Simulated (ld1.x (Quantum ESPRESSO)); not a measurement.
Transferability test, TM potential for Ce (Z = 58)

| Item | Value |
| --- | --- |
| Element | cerium |
| Generator | ld1.x (Quantum ESPRESSO) 7.5 |
| Type | norm-conserving Troullier–Martins (Kleinman–Bylander form) |
| Functional | LDA (PZ) |
| Relativity | fully relativistic |
| Frozen core | [Kr] 4d10 |
| Valence charge | 12 |
| Reference configuration | 4f0 5s2 5p6 5d2 6s2 6p0 |
| Partial waves | 5s (bound): rc 1.90 bohr; 5d (bound): rc 3.10 bohr; 4f (bound, empty): rc 1.75 bohr; 5p (bound): rc 1.55 bohr |
| Local potential | the p channel |
| Core correction | Bessel-smoothed model core, default radius (core density twice the valence density) |

Open shells are filled in proportion to 2j + 1 (rel_dist='average').

Occupied shells without a wave of their own: 6s. They enter only through the test configuration that unscreens the potential, and ld1.x also counts them in the model core charge.

Energies are relative to the spin-unpolarised reference configuration 4f0 5s2 5p6 5d2 6s2 6p0; without spin polarisation the order of configurations can differ from experiment. Not all tests gave a result: 2 of 7 tests not solved or not reliable. Left out of the table: 4f1 5s2 5p6 5d0 6s2 6p0 (solver errors, printed error -171 meV); 4f1 5s2 5p6 5d1 6s0 6p1 (solver errors, printed error -8.8 eV). The p channel is local and has no spin–orbit splitting in the pseudo-atom.

ld1.x takes every shell without a wave as core, so the model core holds the 6s electrons as well and exchange and correlation see them twice. This cancels in the reference configuration, but the file is broken for other ones, and its errors say nothing about a proper core correction.

```
      valence configuration  charge  ΔE all-electron (eV)  error AE − PS (meV)
    4f1 5s2 5p6 5d1 6s2 6p0       0                -4.891                  +55
    4f1 5s2 5p6 5d1 6s1 6p0      +1                 1.379                 -281
    4f1 5s2 5p6 5d1 6s0 6p0      +2                12.724                -1087
4f1 5s2 5p6 5d1.5 6s1.5 6p0       0                -4.481                  +42
    4f1 5s2 5p6 5d2 6s1 6p0       0                -3.966                  +28
```

Levels in the configuration 4f1 5s2 5p6 5d1 6s0 6p0:

| level | all-electron (eV) | pseudo (eV) |
| --- | --- | --- |
| 4f j=5/2 | -18.699 | -19.623 |
| 4f j=7/2 | -18.362 | -19.279 |
| 5s j=1/2 | -53.550 | -54.122 |
| 5p j=1/2 | -38.057 | -36.799 |
| 5p j=3/2 | -35.222 | -36.799 |
| 5d j=3/2 | -15.183 | -15.945 |
| 5d j=5/2 | -14.919 | -15.688 |

These tests converged, but a pseudo level misses the all-electron one widely, so the file describes the atom poorly there or has found another state: 4f1 5s2 5p6 5d1 6s0 6p0: empty 6p by 7.3 eV.

A Bessel basis up to 400 Ry misses an occupied level by 0.76 Ry, so cutoffs and ghosts were not judged. The potential misses its own reference levels by up to 2.1 eV, so it is not fit for use.

Time and hardware: the calculation behind this took 2.9 s on one thread (processor not recorded).
